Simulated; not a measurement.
Reactions of `CBC=CCl`.

Computed with an electronic-structure code on PBE0-D4/def2-TZVP structures; ΔE is electronic, products minus reactants. CCSD(T)/CBS adds triple-zeta CCSD(T) − MP2 to the extrapolated MP2 energy (def2 sets, frozen cores). This one scheme is used for every species. Double bonds are as drawn, so ΔE can hold a change between cis and trans. DFT in def2-TZVPP. One conformer a species, not always the lowest.

| reaction | CCSD(T)/CBS(def2) (kcal/mol) |
| --- | --- |
| `CB/C=C/Cl` + `C=S` → `CBC=S` + `C=CCl` | 2.0 |
| `CB/C=C/Cl` + H₂O → `O/C=C\Cl` + `BC` | 22.6 |
| `CB/C=C/Cl` + NH₃ → `CBN` + `C=CCl` | -25.5 |
| `CB/C=C/Cl` + `[SiH3]S` → `CBS[SiH3]` + `C=CCl` | ? |
| `CB/C=C/Cl` + `C=N` → `C=NBC` + `C=CCl` | ? |
| `CB/C=C/Cl` + `CC#CC` → `CBCC#CC` + `C=CCl` | 6.4 |

Q: Fill in the missing values. (An estimate is asked.)

A: The calculation gave: `CB/C=C/Cl` + `[SiH3]S` → `CBS[SiH3]` + `C=CCl`: -14.9 kcal/mol; `CB/C=C/Cl` + `C=N` → `C=NBC` + `C=CCl`: -18.5 kcal/mol.

Largest T1 diagnostic: 0.019, for `CBC=S`.

Wall times of runs on species here: PBE0-D4/def2-TZVP vibrational analysis (13 runs), 0.8 s to 3.4 min each. They ran on 2 to 4 threads of various AMD EPYC, Arm Neoverse and Intel Xeon processors (where recorded). Some shared hosts; development build.
